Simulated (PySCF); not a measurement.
Gas-phase reaction: 2 Ga2H6 + 2 CH2Cl2 + 2 C4H6 (cyclic) → 4 Ga(CH3)2Cl + C2H4

Energies from PySCF, thermal terms from the rigid-rotor harmonic-oscillator model, ideal gas at 1 bar. † marks an energy on the PBE0/def2-TZVP geometry and frequencies; other levels use their own. 6-31G* has spherical d functions here. All species are closed-shell singlets. B3LYP is the form with VWN-RPA correlation. Ga: all electrons, no relativistic terms. Methyl groups turn as free rotors in Ga(CH3)2Cl. Ga2H6, Ga(CH3)2Cl: computed as isolated molecules; such fragments, hydroxides, amides, oligomers or adducts are transient or little studied in the gas. The harmonic model lacks anharmonicity and excited electronic states, which grow with temperature; levels with a mode under 35 cm⁻¹ are left out.

```tsv
level	ΔE electronic, kJ	ΔH°(298 K), kJ	ΔS°(298 K), J/K	ΔG°(2500 K), kJ
B3LYP/6-31G*	-1243	-1161	-22	-1032
B3LYP/def2-TZVP†	-1236	-1166	-18	-1065
BLYP/def2-TZVP†	-1214	-1144	-18	-1044
HF/def2-TZVP†	-1289	-1219	-18	-1119
M06-2X/def2-TZVP†	-1298	-1228	-18	-1128
PBE0/def2-QZVP†	-1208	-1138	-18	-1038
PBE0/def2-SVP†	-1205	-1135	-18	-1035
PBE0/def2-TZVP	-1207	-1137	-18	-1037
r2SCAN/def2-TZVP†	-1229	-1159	-18	-1059
LDA/def2-TZVP†	-1111	-1041	-18	-941
```
ΔH° is lowest at M06-2X/def2-TZVP† and highest at LDA/def2-TZVP†. No reference value is set beside these.
